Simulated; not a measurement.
Correlation energies from several functionals, in hartree. Species: Tc [Kr] 4d5 5s2; Br2+ [Ar] 3d10 4s2 4p3; Mc [Rn] 5f14 6d10 7s2 7p3; Bh [Rn] 5f14 6d5 7s2. Method: non-relativistic Kohn-Sham, r2SCAN, spin-polarised, spherical densities, point nucleus; meta-GGA in the generalised Kohn-Sham scheme; computed with a radial shooting solver on a logarithmic mesh with Libxc functionals. Every spin shell is full or empty, so the densities are truly spherical. Functionals are evaluated on that one density, not self-consistently.

functional       Tc     Br2+       Mc       Bh
PW92        -3.9358  -3.0379  -12.517  -11.541
VWN5        -3.9538  -3.0525  -12.565  -11.586
PZ          -3.9280  -3.0319  -12.534  -11.552
PBEsol      -2.4438  -1.8435  -8.4614  -7.7621
LYP         -2.0766  -1.6038  -6.3898  -5.9048
P86         -2.4445  -1.8322  -8.5179  -7.8103
TPSS        -2.1480  -1.6137  -7.6123  -6.9725
r2SCAN      -2.1743  -1.6264  -7.6660  -7.0476
B95         -2.5943  -1.9436  -9.5387  -8.7246
Tao-Mo      -2.0637  -1.5390  -7.4865  -6.8546

Timing: 4 timed runs behind this needed 0.25 to 0.57 s of wall time each, on one thread (processor not recorded).
